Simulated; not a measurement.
Results of a calculation; reference values are marked as such.
Ac82+, 7 electrons, occupied as [He] 2s2 2p3.

Code: a radial shooting solver on a logarithmic mesh with Libxc functionals. Model: Dirac Kohn-Sham, LB94 model potential, spin-unpolarised, spherical densities, finite nucleus; open shells fill j = l - 1/2 first; Fermi nuclear charge, rms radius 5.6697 fm.

Energy parts (hartree):
| part | energy |
|---|---|
| kinetic | 18613.9296 |
| electron-nucleus | -33253.9871 |
| Hartree | 594.0616 |
(The LB94 potential has no energy functional, so no total or exchange-correlation energy is given.)

Orbitals (lengths in bohr, moments of r in powers of bohr; r(90%) holds 90 % of the orbital's charge):
orbital  occ.  eigenvalue (hartree)  r(90%)      <r^2>
1s1/2       2             -4297.935  0.0264  0.0002855
2s1/2       2             -1052.640  0.0912   0.004034
2p1/2       2             -1036.610  0.0787   0.002760
2p3/2       1             -908.4323  0.0907   0.003814

The highest occupied level is 2p3/2 at -24720 eV. The electron density at the nucleus is 4.668e+06 e/bohr^3. Summed over all electrons, <r^2> = 0.01797 bohr^2, which gives a Langevin (diamagnetic) susceptibility term of -0.0142 x 10^-6 cm^3/mol. The density falls to 0.001 e/bohr^3 at r = 0.25 bohr.

Timing: the calculation behind this needed 0.04 s of wall time on one thread (processor not recorded).
